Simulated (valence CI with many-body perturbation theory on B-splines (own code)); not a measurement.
The numbers below are computed, except where a source is named.
**Energy levels of Ds69+**

Method: relativistic CI+MBPT: five valence electrons over a frozen Dirac-Fock core [Kr], radial functions for each j: 7 s, 7 p, 8 d, 6 f, 4 g, 1 h, with the one-electron correlation potential Σ1, the two-electron term Σ2, the three-electron term Σ3, Breit, model QED; selected CI, second order for the rest, scaled by the run's own slope (own B-spline code, finite nucleus).

The last digits are not significant, and no measured levels were compared; by estimate large intervals hold to a few tenths of a per cent, small ones and those within an open d or f shell to about a per cent. The list stops below the first excitations out of the core. Only levels of the ground parity were solved; by the run's estimate the other parity begins above the list, which can be wrong where configurations are misplaced.

Levels 1 to 10 of 10, with energies above the lowest level, (4d3/2^4 4d5/2) J=5/2. "Leading %" is the weight of the configuration and term that name the level; weights of strongly mixed levels are sums over their largest components and can fall short, so below about 35 % the name and the second component can differ from the true leading terms, or belong to a minority configuration. In the jj column 3d3/2^4 stands for four electrons in 3d with j = 3/2.

```json
{"No.": "1", "Configuration": "4d⁵", "Term": "²D", "J": "5/2", "E (eV)": "0.00", "Leading %": "29", "Leading jj": "4d3/2^4 4d5/2 (99 %)", "g": "1.212", "Second component": "21 % 4d⁵ ⁴P"}
{"No.": "2", "Configuration": "4d⁵", "Term": "⁶S", "J": "5/2", "E (eV)": "133.98", "Leading %": "27", "Leading jj": "4d3/2^3 4d5/2^2 (99 %)", "g": "1.308", "Second component": "26 % 4d⁵ ⁴P"}
{"No.": "3", "Configuration": "4d⁵", "Term": "⁴G", "J": "7/2", "E (eV)": "141.45", "Leading %": "28", "Leading jj": "4d3/2^3 4d5/2^2 (100 %)", "g": "1.168", "Second component": "26 % 4d⁵ ²F"}
{"No.": "4", "Configuration": "4d⁵", "Term": "²H", "J": "11/2", "E (eV)": "142.83", "Leading %": "48", "Leading jj": "4d3/2^3 4d5/2^2 (100 %)", "g": "1.084", "Second component": "26 % 4d⁵ ⁴G"}
{"No.": "5", "Configuration": "4d⁵", "Term": "⁴D", "J": "3/2", "E (eV)": "142.84", "Leading %": "36", "Leading jj": "4d3/2^3 4d5/2^2 (100 %)", "g": "1.097", "Second component": "24 % 4d⁵ ⁴P"}
{"No.": "6", "Configuration": "4d⁵", "Term": "²G", "J": "9/2", "E (eV)": "146.56", "Leading %": "39", "Leading jj": "4d3/2^3 4d5/2^2 (100 %)", "g": "1.123", "Second component": "22 % 4d⁵ ⁴F"}
{"No.": "7", "Configuration": "4d⁵", "Term": "²D", "J": "5/2", "E (eV)": "149.39", "Leading %": "43", "Leading jj": "4d3/2^3 4d5/2^2 (99 %)", "g": "1.115", "Second component": "22 % 4d⁵ ²F"}
{"No.": "8", "Configuration": "4d⁵", "Term": "²F", "J": "7/2", "E (eV)": "151.94", "Leading %": "40", "Leading jj": "4d3/2^3 4d5/2^2 (100 %)", "g": "1.049", "Second component": "39 % 4d⁵ ²G"}
{"No.": "9", "Configuration": "4d⁵", "Term": "²S", "J": "1/2", "E (eV)": "153.06", "Leading %": "38", "Leading jj": "4d3/2^3 4d5/2^2 (99 %)", "g": "1.670", "Second component": "29 % 4d⁵ ⁴P"}
{"No.": "10", "Configuration": "4d⁵", "Term": "²D", "J": "3/2", "E (eV)": "165.38", "Leading %": "68", "Leading jj": "4d3/2^3 4d5/2^2 (99 %)", "g": "0.813", "Second component": "14 % 4d⁵ ⁴F"}
```

The ionisation energy to 4d⁴ ³P0 of the next ion comes out as 5058.3 eV (NIST: 5060 ± 50 eV (theoretical)). All 10 levels together are meant to be complete up to 247.12 eV.

Time and hardware: the calculation behind this took 63 s of wall time on one thread of Arm Neoverse V2. The host was shared with other jobs.
